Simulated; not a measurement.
Results of a calculation; reference values are marked as such.
Species: Yb2+. Configuration: [Xe] 4f14. Code: a radial shooting solver on a logarithmic mesh with Libxc functionals. Model: Dirac Kohn-Sham, PBEsol, spin-unpolarised, spherical densities, point nucleus; speed of light set to 274.072 atomic units (2 times the physical value, a model run).

Normalised radial functions P(r) = r R(r) (large component), r in bohr:

r	5s1/2
0.001315	0.0453
0.002091	0.0670
0.003299	0.0949
0.005205	0.1269
0.008279	0.1531
0.01306	0.1489
0.02061	0.0787
0.03251	-0.0770
0.05171	-0.2395
0.08159	-0.1668
0.1287	0.2187
0.2047	0.3014
0.323	-0.3448
0.5096	-0.3805
0.8041	0.6445
1.279	1.0002
2.018	0.4473
3.183	0.0655
5.063	0.0020
7.988	0.0000

5s1/2: eigenvalue -61.802 eV, 4 radial nodes at r = 0.0266, 0.102, 0.261, 0.615 bohr, <r> = 1.29 bohr, 90 % of the charge inside 1.87 bohr.

Time and hardware: the run behind this needed 0.27 s on one thread (processor not recorded).
